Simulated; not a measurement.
Dispersion coefficients C6 (hartree bohr^6) between ground-configuration atoms and ions, from the Casimir-Polder integral (3/pi) of alpha_A(iw) alpha_B(iw). Calculated with a radial shooting solver on a logarithmic mesh with Libxc functionals: scalar-relativistic Kohn-Sham, LB94 model potential, spin-polarised, spherical densities, finite nucleus; open shells are filled with parallel spins first (spin-orbit coupling, left out, can overturn this in heavy ions); Fermi nuclear charge, rms radius of each element as measured or else 0.836 A^(1/3) + 0.57 fm. Response by self-consistent Sternheimer equations with the Hartree and adiabatic LDA kernel, the relativistic mass of each level held fixed and spin-orbit coupling left out. For heavy and open-shell atoms this level of theory can miss by tens of per cent.

C6,Kr,Ge,Mg+,Kr+,Cl,S,Md,Sc
Kr,130.0,,,,,,,
Ge,190.2,308.5,,,,,,
Mg+,101.1,175.7,104.9,,,,,
Kr+,91.61,129.9,67.71,65.19,,,,
Cl,110.7,163.7,87.54,77.64,94.37,,,
S,131.9,201.2,109.7,91.63,112.9,136.4,,
Md,316.4,527.6,308.1,215.2,272.5,337.0,918.1,
Sc,310.7,551.3,334.3,207.1,269.6,339.6,976.7,1075

Static polarisabilities (bohr^3): Kr ([Kr]) 16.93, Ge ([Ar] 3d10 4s2 4p2) 38.02, Mg+ ([Ne] 3s1) 27.13, Kr+ ([Ar] 3d10 4s2 4p5) 10.65, Cl ([Ne] 3s2 3p5) 14.94, S ([Ne] 3s2 3p4) 19.94, Md ([Rn] 5f13 7s2) 76.09, Sc ([Ar] 3d1 4s2) 96.58. The combination rule 2 Ca Cb / ((alpha_b/alpha_a) Ca + (alpha_a/alpha_b) Cb) gives 131.9 for Kr-S, against 131.9 from the integral.

Run times: 8 timed runs behind this took 0.34 to 2.7 s of wall time each (median 0.78 s), on one thread (processor not recorded).
